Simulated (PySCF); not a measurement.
C3H16Si4.
Cartesian coordinates in Å at the PBE0-D3(BJ)/def2-SVP level; atoms count from 1:
```xyz
23
C3H16Si4 angstrom
C      2.5813   -0.5988   -1.0114
Si     1.3960    0.8226   -0.6900
C      0.2838    0.4783    0.7999
Si     1.2590    0.3833    2.4090
Si    -0.8347   -1.0223    0.5661
C     -1.8967   -0.8700   -0.9805
Si    -2.9587    0.6800   -1.0687
H      3.2120   -0.3800   -1.8866
H      2.0365   -1.5352   -1.2091
H      3.2435   -0.7690   -0.1484
H      0.5494    1.0467   -1.9061
H      2.1665    2.0830   -0.4425
H     -0.3798    1.3597    0.9014
H      2.0994    1.6080    2.5893
H      2.1648   -0.8074    2.4007
H      0.3385    0.2589    3.5812
H     -1.7309   -1.1676    1.7574
H      0.0114   -2.2558    0.4829
H     -1.2507   -0.9062   -1.8748
H     -2.5589   -1.7519   -1.0296
H     -3.8705    0.6427   -2.2533
H     -3.7923    0.8055    0.1678
H     -2.1023    1.9015   -1.1740
```

Computed with core-valence-separated Tamm–Dancoff BHandHLYP/aug-pcX-1 (pcseg-1 on H, def2-SVPD on Si) in PySCF, non-relativistic, gas phase, PBE0-D3(BJ)/def2-SVP geometry. No empirical shift is added; at this level the pattern usually sits a few eV under experiment.

Problem. List the carbon K-edge absorption lines.

Solution. 
| E (eV) | f | core hole on | main final orbital |
| --- | --- | --- | --- |
| 285.00 | 0.0026 | C6 | LUMO (63 %) |
| 285.01 | 0.0088 | C3 | LUMO+1 (67 %) |
| 285.04 | 0.0012 | C1 | LUMO (55 %) |
| 285.43 | 0.0049 | C3 | LUMO (48 %) |
| 285.57 | 0.0295 | C6 | spread |
| 285.58 | 0.0186 | C3 | LUMO+4 (33 %) |
| 285.86 | 0.0311 | C1 | spread |
| 285.87 | 0.0222 | C6 | spread |
| 285.94 | 0.0309 | C1 | spread |
| 285.95 | 0.0005 | C3 | LUMO+5 (37 %) |
| 286.07 | 0.0100 | C6 | spread |
| 286.17 | 0.0304 | C3 | spread |
| 286.26 | 0.0333 | C6 | LUMO+7 (35 %) |
| 286.29 | 0.0237 | C3 | spread |
| 286.31 | 0.0139 | C1 | LUMO+1 (48 %) |

The first line with a tenth or more of the strongest one's intensity is at 285.01 eV (f = 0.009), with the hole on C3 (sp3 carbon bound to silicon). The strongest listed is at 286.26 eV (f = 0.033; C6).

Roots within 0.03 eV whose holes lie on the same, on equivalent or on shared atoms are summed into one line, and the highest roots are left out, as the search may have cut off their partners. Final orbitals are the ground state's empty Kohn–Sham orbitals.

Problem. What are the wavelength and the wavenumber of the 286.17 eV line?

Solution. λ = 12398.42 eV Å/286.17 eV = 43.325 Å; 2.3081 × 10⁶ cm⁻¹.

The list ends where the root search ended, not at a threshold.

One conformer stands for the species.

The PySCF run behind this (23 atoms in its input) needed 72 s on one thread of Arm Neoverse N1, with a peak memory of 1.2 GiB. The host was shared with other jobs, which can slow a run.
